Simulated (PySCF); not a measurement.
Intended: H₂Be, singlet, geometry from GFN2-xTB (such geometries of metal compounds can be far from the true shape), SCAN/aug-cc-pVDZ (PySCF).

PySCF was given this input:
```python
from pyscf import gto, scf, dft

mol = gto.M(
    atom='''
Be    0.00000000    0.00000000    0.00000000
H     0.00000000    0.00000000    1.27939097
H     0.00000000    0.00000000   -0.19190865
''',
    basis='aug-cc-pvdz',
    charge=0,
    spin=0,
    verbose=3,
)

mf = dft.RKS(mol)
mf.xc = 'scan'
mf.kernel()
```

It wrote (shortened):

```
converged SCF energy = -10.4737849327812
```

Diagnose this run.

Atom 3 was placed far too close to atom 1. The run ends without an error, but with the wrong result: -10.47378 Eh against -15.88727 Eh for the correct input (5.41 Eh). Signs: nuclear repulsion 13.04 Eh in place of 3.52 Eh. Mend: move it back to a bonding distance.
```diff
     atom='''
-Be    0.00000000    0.00000000    0.00000000
-H     0.00000000    0.00000000    1.27939097
-H     0.00000000    0.00000000   -0.19190865
+Be    0.000000    0.000000    0.000000
+H     0.000000    0.000000    1.279391
+H    -0.000000   -0.000000   -1.279391
 ''',
```
